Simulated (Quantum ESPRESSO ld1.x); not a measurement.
The run below uses ld1.x (Quantum ESPRESSO 7.5).

```
 &input
    zed=103.0,
    iswitch=1,
    rel=1,
    dft='SLA-VWN',
    config='[Hg] 5f14 6p5 7s1 6d0 7p0 6f0',
    verbosity='high',
    prefix='ld1',
    max_out_wfc=37,
    file_charge='ld1.rho',
 /
```

Command: `OMP_NUM_THREADS=1 ld1.x < ld1.in > ld1.out`

Standard output:

```
     Program LD1 v.7.5 starts

     --------------------------- All-electron run ----------------------------

     scalar relativistic calculation

     atomic number is103.00
     dft =SLA-VWN   lsd =0 sic =0 latt =0  beta=0.20 tr2=1.0E-14
     Exchange-correlation= SLA-VWN
                           (   1   2   0   0   0   0   0)
     mesh =2155 r(mesh) =  99.21319 a.u. xmin = -8.00 dx = 0.00800
     1 Ry =  13.60569312 eV, c = 137.03599908

     n l     nl                  e(Ry)          e(Ha)          e(eV)
     1 0     1S 1( 2.00)  -11338.638143070   -5669.319071535-154270.0310073
     2 0     2S 1( 2.00)   -2220.412317931   -1110.206158966 -30210.2486043
     2 1     2P 1( 6.00)   -1753.187078663    -876.593539331 -23853.3253795
     3 0     3S 1( 2.00)    -581.563614664    -290.781807332  -7912.5760726
     3 1     3P 1( 6.00)    -455.301836357    -227.650918179  -6194.6970638
     4 0     4S 1( 2.00)    -159.096918044     -79.548459022  -2164.6238437
     4 1     4P 1( 6.00)    -118.143351660     -59.071675830  -1607.4221872
     3 2     3D 1(10.00)    -365.873340753    -182.936670376  -4977.9603962
     5 0     5S 1( 2.00)     -39.029969396     -19.514984698   -531.0297862
     5 1     5P 1( 6.00)     -25.747245614     -12.873622807   -350.3091226
     4 2     4D 1(10.00)     -84.083376469     -42.041688234  -1144.0126170
     6 0     6S 1( 2.00)      -7.514621165      -3.757310583   -102.2416295
     5 2     5D 1(10.00)     -13.898699736      -6.949349868   -189.1014434
     4 3     4F 1(14.00)     -50.281790211     -25.140895106   -684.1186073
     5 3     5F 1(14.00)      -3.141971724      -1.570985862    -42.7487031
     6 1     6P 1( 5.00)      -4.405629653      -2.202814826    -59.9416451
     7 0     7S 1( 1.00)      -2.053318826      -1.026659413    -27.9368258
     6 2     6D 1( 0.00)      -1.973758727      -0.986879363    -26.8543555
     7 1     7P 1( 0.00)      -1.415233426      -0.707616713    -19.2552317
     6 3     6F 1( 0.00)      -0.745662823      -0.372831411    -10.1452595

     final scf error:  2.6E-15 reached in  29 iterations

     Etot =  -75057.073558 Ry,  -37528.536779 Ha,-1021203.509535 eV

     Ekin =   94011.468410 Ry,   47005.734205 Ha, 1279091.189233 eV
     Encl = -195150.673790 Ry,  -97575.336895 Ha,-2655160.180331 eV
     Eh   =   27210.182981 Ry,   13605.091491 Ha,  370213.399465 eV
     Exc  =   -1128.051159 Ry,    -564.025580 Ha,  -15347.917903 eV

     normalization and overlap integrals

     s(1S/1S) =  1.000000  <r> =   0.0114  <r2> =    0.0002  r(max) =   0.0065
     s(1S/2S) = -0.072807
     s(1S/3S) = -0.031410
     s(1S/4S) = -0.016194
     s(1S/5S) = -0.008546
     s(1S/6S) = -0.003856
     s(1S/7S) = -0.001550
     s(2S/2S) =  1.000000  <r> =   0.0478  <r2> =    0.0027  r(max) =   0.0400
     s(2S/3S) = -0.021256
     s(2S/4S) = -0.010401
     s(2S/5S) = -0.005418
     s(2S/6S) = -0.002436
     s(2S/7S) = -0.000979
     s(2P/2P) =  1.000000  <r> =   0.0463  <r2> =    0.0026  r(max) =   0.0358
     s(2P/3P) = -0.015302
     s(2P/4P) = -0.007177
     s(2P/5P) = -0.003594
     s(2P/6P) = -0.001416
     s(2P/7P) = -0.000587
     s(3S/3S) =  1.000000  <r> =   0.1239  <r2> =    0.0176  r(max) =   0.1141
     s(3S/4S) = -0.007826
     s(3S/5S) = -0.003900
     s(3S/6S) = -0.001736
     s(3S/7S) = -0.000696
     s(3P/3P) =  1.000000  <r> =   0.1312  <r2> =    0.0200  r(max) =   0.1207
     s(3P/4P) = -0.006220
     s(3P/5P) = -0.002979
     s(3P/6P) = -0.001163
     s(3P/7P) = -0.000482
     s(4S/4S) =  1.000000  <r> =   0.2655  <r2> =    0.0795  r(max) =   0.2539
     s(4S/5S) = -0.002931
     s(4S/6S) = -0.001265
     s(4S/7S) = -0.000505
     s(4P/4P) =  1.000000  <r> =   0.2919  <r2> =    0.0967  r(max) =   0.2773
     s(4P/5P) = -0.002303
     s(4P/6P) = -0.000875
     s(4P/7P) = -0.000361
     s(3D/3D) =  1.000000  <r> =   0.1202  <r2> =    0.0169  r(max) =   0.0996
     s(3D/4D) = -0.004559
     s(3D/5D) = -0.001959
     s(3D/6D) = -0.000551
     s(5S/5S) =  1.000000  <r> =   0.5339  <r2> =    0.3188  r(max) =   0.5134
     s(5S/6S) = -0.000890
     s(5S/7S) = -0.000350
     s(5P/5P) =  1.000000  <r> =   0.6103  <r2> =    0.4181  r(max) =   0.5788
     s(5P/6P) = -0.000605
     s(5P/7P) = -0.000247
     s(4D/4D) =  1.000000  <r> =   0.3014  <r2> =    0.1044  r(max) =   0.2795
     s(4D/5D) = -0.001710
     s(4D/6D) = -0.000471
     s(6S/6S) =  1.000000  <r> =   1.1620  <r2> =    1.5072  r(max) =   1.0632
     s(6S/7S) = -0.000197
     s(5D/5D) =  1.000000  <r> =   0.7020  <r2> =    0.5597  r(max) =   0.6423
     s(5D/6D) = -0.000318
     s(4F/4F) =  1.000000  <r> =   0.2898  <r2> =    0.0973  r(max) =   0.2382
     s(4F/5F) = -0.000955
     s(4F/6F) = -0.000159
     s(5F/5F) =  1.000000  <r> =   0.9715  <r2> =    1.1349  r(max) =   0.7598
     s(5F/6F) = -0.000100
     s(6P/6P) =  1.000000  <r> =   1.4652  <r2> =    2.4087  r(max) =   1.3090
     s(6P/7P) = -0.000123
     s(7S/7S) =  1.000000  <r> =   2.7283  <r2> =    8.2568  r(max) =   2.5025
     s(6D/6D) =  1.000000  <r> =   2.1573  <r2> =    5.2920  r(max) =   1.8172
     s(7P/7P) =  1.000000  <r> =   3.4714  <r2> =   13.3796  r(max) =   3.2325
     s(6F/6F) =  1.000000  <r> =   4.4136  <r2> =   21.9229  r(max) =   3.8546

     ------------------------ End of All-electron run ------------------------
```

Run on one thread of a shared host, so times are rough (Intel(R) Xeon(R) Processor @ 2.60GHz): 0.85 s of CPU time, 0.9 s wall, 29 iterations on 2155 mesh points.
